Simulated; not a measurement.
All-electron atom: Tl4+ in [Xe] 4f14 5d7 6d2 (not the ground configuration). All-electron calculation, scalar-relativistic Kohn-Sham, BLYP, spin-polarised, spherical densities, finite nucleus; open shells are filled with parallel spins first (spin-orbit coupling, left out, can overturn this in heavy ions); Fermi nuclear charge, rms radius 5.4759 fm. Program: a radial shooting solver on a logarithmic mesh with Libxc functionals.

Radial electron density D(r) = 4 pi r^2 rho(r):

```
   r/bohr * D(r) (the largest magnitude, 153, reaches the edge; | marks zero)
 0.001333 |     *
 0.001551 |       *
 0.001806 |         *
 0.002103 |           *
 0.002448 |             *
 0.002849 |                *
 0.003317 |                   *
 0.003893 |                      *
 0.004532 |                          *
 0.005276 |                              *
 0.006142 |                                 *
  0.00715 |                                    *
 0.008324 |                                      *
  0.00969 |                                       *
  0.01128 |                                        *
  0.01324 |                                       *
  0.01541 |                                     *
  0.01794 |                                    *
  0.02089 |                                   *
  0.02432 |                                    *
  0.02831 |                                       *
  0.03295 |                                            *
  0.03836 |                                                 *
  0.04502 |                                                     *
  0.05241 |                                                      *
  0.06102 |                                                   *
  0.07103 |                                              *
  0.08269 |                                           *
  0.09627 |                                          *
   0.1121 |                                              *
   0.1305 |                                                  *
   0.1531 |                                                 *
   0.1782 |                                           *
   0.2075 |                                  *
   0.2416 |                            *
   0.2812 |                             *
   0.3274 |                                *
   0.3811 |                                 *
   0.4437 |                            *
   0.5207 |                    *
   0.6061 |             *
   0.7057 |         *
   0.8215 |        *
   0.9564 |       *
    1.113 |     *
    1.296 |   *
    1.509 | *
    1.771 |*
    2.061 |*
      2.4 *
    2.794 *
    3.252 *
    3.786 *
    4.408 *
    5.131 *
    6.022 *
     7.01 *
    8.161 *
```

D(r) has 4 maxima, at r = 0.0108, 0.0504, 0.140, 0.360 bohr, and minima at 0.0211, 0.0896, 0.255 bohr, inside which lie 1.89, 10.96, 30.03 electrons.

Time and hardware: the calculation behind this took 0.28 s of wall time on one thread (processor not recorded).
